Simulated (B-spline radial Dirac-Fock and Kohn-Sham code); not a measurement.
Level of theory: ΔSCF Dirac-Fock with Breit, self-energy and vacuum polarisation, finite nucleus, configuration average; an atomic code on a B-spline grid. Free atoms and ions in their tabulated ground configurations, energies from the vacuum level.

Q: Order these levels by binding energy, lowest first.
A. Ta²⁺ 4d3/2
B. Lr²⁺ 5p3/2
C. Cd 3d5/2
D. At⁷⁺ 4f7/2
E. Th⁺ 5p3/2
F. U²⁺ 5s

A: E (206.4 eV), A (266.7 eV), D (296.6 eV), B (335.4 eV), F (342.1 eV), C (411.4 eV).

Q: Order these levels by binding energy, lowest first.
A. I⁷⁺ 4p3/2
B. Pd⁷⁺ 4p3/2
C. Dy⁷⁺ 5p
D. Lu⁷⁺ 5p
E. Sr⁺ 3p3/2
F. Ni³⁺ 3p3/2

A: C (120.2 eV), F (124.7 eV), D (131.7 eV), B (174.6 eV), A (235.7 eV), E (287.7 eV).

Q: Order these levels by binding energy, lowest first.
A. Os⁴⁺ 4f5/2
B. Zr⁺ 4p3/2
C. Yb⁴⁺ 5p3/2
D. La³⁺ 5s
E. Re⁺ 4f7/2
F. Rn³⁺ 5d5/2

A: B (44.61 eV), E (57.03 eV), D (70.94 eV), C (77.83 eV), F (83.71 eV), A (110.7 eV).

Q: Order these levels by binding energy, lowest first.
A. Pu⁷⁺ 1s
B. Hf²⁺ 1s
C. Ir⁺ 1s
D. Er²⁺ 1s
E. W⁶⁺ 1s
F. Np⁺ 1s

A: D (57498.0 eV), B (65363.3 eV), E (69610.3 eV), C (76127.0 eV), F (118676.5 eV), A (121885.0 eV).

Q: Order these levels by binding energy, lowest first.
A. Bi⁶⁺ 4f5/2
B. Bk⁶⁺ 5p1/2
C. Po⁷⁺ 5s
D. W⁷⁺ 4d5/2
E. Eu³⁺ 4s
F. Es²⁺ 5p1/2

A: A (247.5 eV), C (282.9 eV), D (365.6 eV), F (377.2 eV), E (411.3 eV), B (422.8 eV).

Values without a named source are computed, but for edge energies of neutral atoms, which are taken from tables.
